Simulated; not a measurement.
Relaxation of Ce(CH2SiH3)3 (C3H15CeSi3) (charge 0, doublet) with UKS r2SCAN-D4/def2-SVP.

Positions (Å) and forces (eV/Å) at steps 15, 16, 17, 18, 19, 20, 21, 22, 25 of 25:

```xyz
22
step=15 energy=-39903.9891 eV
Ce    0.028   -0.070   -0.411    0.066   -0.083   -0.041
C     2.304    0.010    0.570    0.023    0.040    0.007
Si    3.156    0.239   -1.039   -0.028   -0.035   -0.013
H     2.493    0.822    1.295    0.008   -0.036   -0.023
H     2.520   -0.966    1.045   -0.013    0.027   -0.001
H     2.030   -0.023   -2.082   -0.012    0.016    0.012
H     3.571    1.645   -1.339   -0.007   -0.035    0.006
H     4.223   -0.715   -1.480   -0.032    0.027    0.024
C    -1.229    1.993   -0.054   -0.020    0.011    0.027
Si   -1.501    2.465    1.722   -0.007    0.016   -0.001
H    -0.669    2.798   -0.575   -0.009    0.003    0.001
H    -2.207    1.881   -0.566    0.012    0.011    0.003
H    -2.269    1.383    2.429   -0.002   -0.001    0.000
H    -0.182    2.584    2.433    0.001    0.001   -0.003
H    -2.237    3.749    1.980   -0.001   -0.002    0.002
C    -1.125   -2.083    0.474   -0.009    0.006    0.001
Si   -1.584   -2.724   -1.179    0.004   -0.069   -0.168
H    -0.379   -2.709    0.999   -0.015    0.017    0.003
H    -1.989   -1.902    1.138    0.016   -0.016   -0.006
H    -3.018   -2.502   -1.571    0.140   -0.019    0.027
H    -0.803   -1.785   -2.161   -0.062   -0.056    0.073
H    -1.135   -4.090   -1.627   -0.052    0.178    0.069
22
step=16 energy=-39903.9928 eV
Ce    0.016   -0.036   -0.397   -0.019   -0.075    0.117
C     2.294    0.006    0.576    0.066    0.046   -0.054
Si    3.098    0.158   -1.069    0.098    0.017    0.120
H     2.549    0.825    1.274   -0.027   -0.066   -0.073
H     2.481   -0.968    1.067   -0.023    0.027   -0.013
H     1.929   -0.076   -2.072    0.030    0.009    0.002
H     3.567    1.538   -1.401   -0.023   -0.011   -0.027
H     4.117   -0.843   -1.515   -0.030   -0.013   -0.018
C    -1.243    2.014   -0.018   -0.059    0.100    0.012
Si   -1.533    2.506    1.750    0.016   -0.035    0.026
H    -0.679    2.817   -0.540    0.001    0.015   -0.002
H    -2.217    1.907   -0.541   -0.002   -0.002    0.004
H    -2.295    1.426    2.465   -0.021    0.009   -0.009
H    -0.220    2.634    2.471    0.005    0.021   -0.012
H    -2.278    3.789    1.990    0.003   -0.008   -0.007
C    -1.104   -2.074    0.470   -0.034    0.020   -0.012
Si   -1.492   -2.701   -1.209   -0.087   -0.043    0.134
H    -0.352   -2.683    1.007    0.003    0.015   -0.008
H    -1.993   -1.940    1.113    0.049    0.004   -0.047
H    -2.917   -2.548   -1.623   -0.047    0.043   -0.035
H    -0.737   -1.722   -2.148    0.017    0.023   -0.051
H    -0.991   -4.030   -1.651    0.083   -0.096   -0.048
22
step=17 energy=-39903.9994 eV
Ce    0.006   -0.023   -0.369    0.018   -0.049   -0.030
C     2.300    0.018    0.566    0.073    0.038   -0.006
Si    3.111    0.127   -1.080   -0.057    0.030    0.057
H     2.578    0.838    1.254   -0.030   -0.089   -0.066
H     2.456   -0.957    1.069    0.008    0.038   -0.001
H     1.928   -0.079   -2.073    0.013   -0.008    0.004
H     3.608    1.491   -1.439    0.005   -0.037    0.006
H     4.090   -0.914   -1.526   -0.026    0.015    0.012
C    -1.257    2.036    0.006   -0.027    0.043    0.003
Si   -1.549    2.528    1.774    0.005   -0.008   -0.013
H    -0.697    2.842   -0.516    0.004    0.003    0.004
H    -2.231    1.925   -0.516   -0.004   -0.004    0.006
H    -2.314    1.450    2.488   -0.002    0.003    0.003
H    -0.236    2.668    2.491   -0.003    0.003    0.003
H    -2.299    3.810    2.008    0.001   -0.003    0.002
C    -1.109   -2.077    0.458   -0.045    0.006    0.037
Si   -1.473   -2.721   -1.221   -0.011    0.079    0.067
H    -0.351   -2.667    1.006   -0.014   -0.007    0.001
H    -2.007   -1.953    1.092    0.057   -0.009   -0.038
H    -2.895   -2.591   -1.655   -0.035   -0.006   -0.005
H    -0.738   -1.721   -2.155    0.034    0.034   -0.030
H    -0.921   -4.033   -1.661    0.036   -0.071   -0.019
22
step=18 energy=-39904.0012 eV
Ce    0.001   -0.018   -0.365    0.038    0.001   -0.008
C     2.299    0.014    0.562    0.056    0.017   -0.014
Si    3.105    0.110   -1.086   -0.040    0.003    0.031
H     2.579    0.840    1.242   -0.021   -0.061   -0.043
H     2.458   -0.955    1.074    0.001    0.038   -0.005
H     1.918   -0.091   -2.076    0.002    0.009    0.009
H     3.622    1.466   -1.453   -0.005   -0.035    0.004
H     4.067   -0.946   -1.532   -0.022    0.022    0.022
C    -1.266    2.046    0.012   -0.007    0.009    0.001
Si   -1.556    2.535    1.781   -0.002    0.003   -0.014
H    -0.709    2.853   -0.510    0.000   -0.002    0.005
H    -2.241    1.932   -0.508   -0.002   -0.001    0.005
H    -2.320    1.457    2.496    0.004   -0.002    0.003
H    -0.242    2.679    2.497   -0.002   -0.003    0.003
H    -2.307    3.815    2.016   -0.001    0.001    0.003
C    -1.107   -2.076    0.460   -0.026   -0.005    0.011
Si   -1.455   -2.714   -1.224   -0.010   -0.011    0.015
H    -0.355   -2.671    1.013   -0.014    0.006   -0.005
H    -2.010   -1.953    1.085    0.037   -0.005   -0.029
H    -2.880   -2.603   -1.664    0.024   -0.002   -0.004
H    -0.722   -1.700   -2.153   -0.007   -0.001    0.004
H    -0.879   -4.021   -1.667   -0.004    0.018    0.007
22
step=19 energy=-39904.0068 eV
Ce   -0.002   -0.005   -0.357    0.022   -0.057    0.074
C     2.299    0.013    0.561    0.015   -0.014   -0.050
Si    3.091    0.085   -1.094   -0.030   -0.019    0.003
H     2.587    0.846    1.227   -0.017   -0.022   -0.026
H     2.459   -0.950    1.084   -0.014    0.032   -0.013
H     1.894   -0.101   -2.074    0.005    0.007    0.023
H     3.634    1.426   -1.475   -0.007   -0.024    0.004
H     4.030   -0.993   -1.538   -0.017    0.023    0.023
C    -1.275    2.059    0.023   -0.004    0.014   -0.019
Si   -1.564    2.546    1.791   -0.002    0.001    0.007
H    -0.721    2.868   -0.499   -0.008   -0.003    0.004
H    -2.250    1.943   -0.497    0.003    0.004    0.004
H    -2.324    1.466    2.508    0.004   -0.003   -0.002
H    -0.252    2.694    2.508    0.001   -0.003   -0.001
H    -2.320    3.824    2.028    0.000   -0.001   -0.003
C    -1.103   -2.072    0.456    0.010    0.007   -0.025
Si   -1.430   -2.713   -1.231    0.043    0.014   -0.033
H    -0.358   -2.665    1.020   -0.005    0.017   -0.010
H    -2.013   -1.951    1.070    0.013    0.007   -0.019
H    -2.853   -2.625   -1.684    0.033   -0.008    0.006
H    -0.705   -1.685   -2.154   -0.011   -0.011    0.028
H    -0.824   -4.010   -1.672   -0.031    0.040    0.026
22
step=20 energy=-39904.0102 eV
Ce   -0.019    0.022   -0.325    0.054   -0.048    0.009
C     2.292    0.007    0.552    0.062    0.017   -0.027
Si    3.061    0.021   -1.118   -0.032   -0.005    0.015
H     2.610    0.851    1.193   -0.018   -0.065   -0.044
H     2.435   -0.947    1.098   -0.010    0.053   -0.022
H     1.840   -0.143   -2.072    0.024    0.020    0.026
H     3.647    1.336   -1.531   -0.027   -0.060    0.013
H     3.957   -1.099   -1.555   -0.046    0.054    0.037
C    -1.297    2.088    0.049   -0.001    0.019   -0.017
Si   -1.588    2.576    1.817   -0.011    0.012   -0.009
H    -0.747    2.901   -0.472   -0.002   -0.008    0.008
H    -2.272    1.973   -0.470   -0.001   -0.003    0.008
H    -2.342    1.493    2.536    0.004   -0.005    0.000
H    -0.276    2.731    2.534    0.003   -0.005    0.000
H    -2.351    3.850    2.051    0.002   -0.003    0.006
C    -1.090   -2.066    0.451   -0.042   -0.019   -0.018
Si   -1.360   -2.702   -1.251    0.011   -0.004    0.014
H    -0.349   -2.648    1.032   -0.011    0.020   -0.017
H    -2.020   -1.965    1.041    0.041   -0.008   -0.040
H    -2.778   -2.662   -1.731    0.056    0.002    0.007
H    -0.650   -1.641   -2.146   -0.027   -0.022    0.024
H    -0.704   -3.977   -1.685   -0.030    0.060    0.025
22
step=21 energy=-39904.0116 eV
Ce   -0.017    0.019   -0.321    0.020    0.002    0.004
C     2.293    0.010    0.553    0.060    0.009   -0.026
Si    3.056    0.020   -1.118   -0.019    0.005    0.027
H     2.613    0.854    1.191   -0.015   -0.046   -0.032
H     2.435   -0.942    1.100   -0.003    0.036   -0.013
H     1.832   -0.139   -2.069    0.015    0.008    0.016
H     3.644    1.332   -1.534   -0.015   -0.038    0.009
H     3.946   -1.102   -1.553   -0.030    0.029    0.020
C    -1.296    2.087    0.046   -0.003    0.016   -0.013
Si   -1.585    2.572    1.816   -0.007    0.009   -0.011
H    -0.747    2.901   -0.474   -0.001   -0.008    0.006
H    -2.272    1.971   -0.471    0.000   -0.004    0.006
H    -2.337    1.486    2.533    0.001   -0.005    0.001
H    -0.272    2.725    2.531    0.003   -0.003    0.001
H    -2.348    3.845    2.054    0.001   -0.003    0.007
C    -1.094   -2.063    0.453   -0.037   -0.029   -0.017
Si   -1.356   -2.698   -1.250   -0.003   -0.006    0.026
H    -0.353   -2.643    1.035   -0.008    0.010   -0.011
H    -2.026   -1.965    1.038    0.032   -0.004   -0.030
H    -2.770   -2.658   -1.737    0.032    0.002    0.004
H    -0.643   -1.638   -2.142   -0.013   -0.014    0.014
H    -0.701   -3.973   -1.680   -0.011    0.033    0.012
22
step=22 energy=-39904.0127 eV
Ce   -0.016    0.023   -0.311   -0.025    0.025   -0.006
C     2.295    0.015    0.554    0.037   -0.005   -0.022
Si    3.044    0.011   -1.121    0.008    0.007    0.035
H     2.620    0.862    1.183   -0.006   -0.008   -0.005
H     2.439   -0.933    1.107    0.001    0.010   -0.001
H     1.815   -0.137   -2.062    0.000    0.001   -0.003
H     3.645    1.312   -1.546   -0.003   -0.008   -0.002
H     3.918   -1.123   -1.552   -0.009    0.001    0.000
C    -1.299    2.092    0.044   -0.001    0.008   -0.003
Si   -1.584    2.570    1.816   -0.002    0.003   -0.008
H    -0.754    2.909   -0.475    0.000   -0.006    0.002
H    -2.277    1.975   -0.470    0.003   -0.004    0.002
H    -2.329    1.478    2.532   -0.001   -0.004    0.000
H    -0.269    2.721    2.528    0.004    0.000    0.000
H    -2.348    3.839    2.067    0.001   -0.002    0.004
C    -1.099   -2.059    0.452   -0.020   -0.031   -0.012
Si   -1.344   -2.696   -1.252    0.000    0.003    0.022
H    -0.363   -2.636    1.042   -0.006    0.001   -0.002
H    -2.037   -1.963    1.026    0.012    0.000   -0.007
H    -2.751   -2.661   -1.753    0.012   -0.002    0.002
H    -0.629   -1.633   -2.135   -0.002   -0.001   -0.001
H    -0.678   -3.966   -1.675   -0.004    0.012    0.004
22
step=25 energy=-39904.0136 eV
Ce   -0.021    0.033   -0.298   -0.013   -0.007   -0.001
C     2.301    0.032    0.553   -0.005   -0.002   -0.001
Si    3.033   -0.011   -1.127    0.021    0.006    0.000
H     2.620    0.901    1.154   -0.002   -0.001   -0.003
H     2.459   -0.896    1.133    0.001    0.003   -0.003
H     1.791   -0.129   -2.057   -0.001   -0.001   -0.002
H     3.672    1.261   -1.584   -0.002   -0.010    0.004
H     3.860   -1.183   -1.547   -0.009    0.008    0.003
C    -1.307    2.104    0.049    0.002   -0.003    0.004
Si   -1.582    2.566    1.826    0.004   -0.007    0.011
H    -0.765    2.921   -0.470    0.000    0.003   -0.003
H    -2.285    1.981   -0.461   -0.001    0.001   -0.003
H    -2.314    1.460    2.535    0.000    0.002   -0.002
H    -0.261    2.714    2.529   -0.001    0.002   -0.002
H    -2.352    3.827    2.101    0.001   -0.002   -0.004
C    -1.117   -2.054    0.449   -0.002   -0.001   -0.003
Si   -1.319   -2.694   -1.258   -0.002    0.007    0.004
H    -0.402   -2.635    1.062   -0.005    0.001   -0.001
H    -2.069   -1.945    0.996    0.007    0.000    0.000
H    -2.715   -2.693   -1.792    0.005   -0.004    0.006
H    -0.614   -1.615   -2.129    0.004    0.005   -0.005
H    -0.612   -3.946   -1.664   -0.002    0.002    0.002
```

In the def2 sets Ce takes a core potential; there is no spin–orbit coupling. With an open 4f shell the SCF may have ended on a state above the lowest.

Time and hardware: the r2SCAN-D4/def2-SVP relaxation behind this (22 atoms in its input) took 67 min on 4 threads of Intel Xeon at 2.5 GHz. The command was `dft run in.yaml --threads 4 --pin off --events-out ev --progress --plain --max-ram 6963MiB`. The host was shared, so the time is rough. The program was a development build.
